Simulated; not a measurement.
Program: an electronic-structure code. Geometries: PBE0-D4/def2-TZVP. ΔE: electronic, gas phase. CBS: MP2 limit from def2 TZ/QZ plus the TZ coupled-cluster correction, frozen cores. Functionals use def2-TZVPP. B3LYP here is the variant with VWN-RPA as its local correlation; programs differ in this. HSE06 is defined as in plane-wave codes. One conformer a species, not always the lowest.

`Cl[SiH2][SiH](Cl)Cl` + `C[CH2][Al]([OH])[Cl]` → `CC[SiH](Cl)Cl` + `[OH][Al]([Cl])[SiH2]Cl`  (redistribution)

Problem. Is it downhill or uphill in electronic energy at CCSD(T)/CBS, and by how much? (An estimate is asked.)

Solution. Computed: Downhill: ΔE = -0.24 eV.

Problem. What do these levels give: LDA (SPW92), PBE-D4, PBE0-D4, B3LYP-D4, r2SCANh-D4, HSE06-D4, ωB97X-V, B3LYP, CAM-B3LYP, HF/def2-QZVPP, MP2/def2-QZVPP, HF/CBS(def2)? (An estimate is asked.)

Solution. Computed: LDA (SPW92) -0.24, PBE-D4 -0.21, PBE0-D4 -0.23, B3LYP-D4 -0.20, r2SCANh-D4 -0.22, HSE06-D4 -0.23, ωB97X-V -0.25, B3LYP -0.21, CAM-B3LYP -0.23, HF/def2-QZVPP -0.28, MP2/def2-QZVPP -0.24, HF/CBS(def2) -0.28 eV.

Largest T1 diagnostic among the species: 0.011.

Leaving LDA and LC-ωPBE aside and taking each functional with its dispersion term where it has one, the values, not all of them listed here, spread over 0.08 eV, from PBE-QIDH to BLYP-D4. At CCSD(T), def2-SVP lies −0.04 eV from the extrapolated value and def2-TZVPP −0.02 eV. From BLYP to BHLYP (50 % exact exchange), in def2-TZVPP and without D4, ΔE moves by −0.06 eV.

Wall times of runs on species here (8 to 11 atoms): BLYP-D4/def2-TZVPP single point (4 runs), 1.3 to 8 s each on 2 to 4 threads; PBE0-D4/def2-TZVP vibrational analysis (3 runs), 85 s to 2.5 min each on 4 threads. They ran on Arm Neoverse V2 or Intel Xeon Platinum 8581C (where recorded). Some hosts were shared, and the program was a development build.
